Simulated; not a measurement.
Results of a calculation; reference values are marked as such.
Nb3+, configuration [Ar] 3d10 4s2 4p5.5 4d2.5 (fractional occupations, a model configuration). Level of theory: scalar-relativistic Kohn-Sham, PBE, spin-polarised, spherical densities, point nucleus; open shells are filled with parallel spins first (spin-orbit coupling, left out, can overturn this in heavy ions) (a radial shooting solver on a logarithmic mesh with Libxc functionals).

Normalised radial functions P(r) = r R(r), r in bohr:

r,4s down,4p down,4d down
0.003154,0.0890,0.0035,0.0000
0.004107,0.1098,0.0057,0.0000
0.00539,0.1344,0.0092,0.0001
0.007019,0.1604,0.0148,0.0002
0.009213,0.1876,0.0238,0.0004
0.012,0.2106,0.0373,0.0007
0.01575,0.2247,0.0585,0.0016
0.02067,0.2202,0.0896,0.0033
0.02691,0.1871,0.1315,0.0066
0.03533,0.1130,0.1872,0.0133
0.046,-0.0023,0.2494,0.0254
0.06038,-0.1545,0.3089,0.0477
0.07925,-0.3023,0.3380,0.0853
0.1032,-0.3766,0.3021,0.1411
0.1355,-0.3049,0.1649,0.2190
0.1764,-0.0584,-0.0673,0.3042
0.2315,0.3028,-0.3444,0.3742
0.3039,0.5662,-0.5207,0.3813
0.3957,0.5040,-0.4497,0.2839
0.5194,0.0469,-0.0790,0.0590
0.6763,-0.5735,0.4424,-0.2472
0.8877,-1.0242,0.8847,-0.5669
1.156,-1.0463,1.0085,-0.7757
1.517,-0.7192,0.8023,-0.8076
1.991,-0.3355,0.4550,-0.6657
2.593,-0.1064,0.1855,-0.4404
3.404,-0.0194,0.0472,-0.2142
4.432,-0.0020,0.0073,-0.0740
5.818,-0.0001,0.0005,-0.0154

4s down: eigenvalue -88.519 eV, 3 radial nodes at r = 0.0458, 0.185, 0.530 bohr, <r> = 1.14 bohr, 90 % of the charge inside 1.66 bohr. 4p down: eigenvalue -64.004 eV, 2 radial nodes at r = 0.165, 0.542 bohr, <r> = 1.26 bohr, 90 % of the charge inside 1.87 bohr. 4d down (empty): eigenvalue -29.678 eV, 1 radial node at r = 0.549 bohr, <r> = 1.70 bohr, 90 % of the charge inside 2.63 bohr.

Time and hardware: the calculation behind this took 0.32 s of wall time on one thread (processor not recorded).
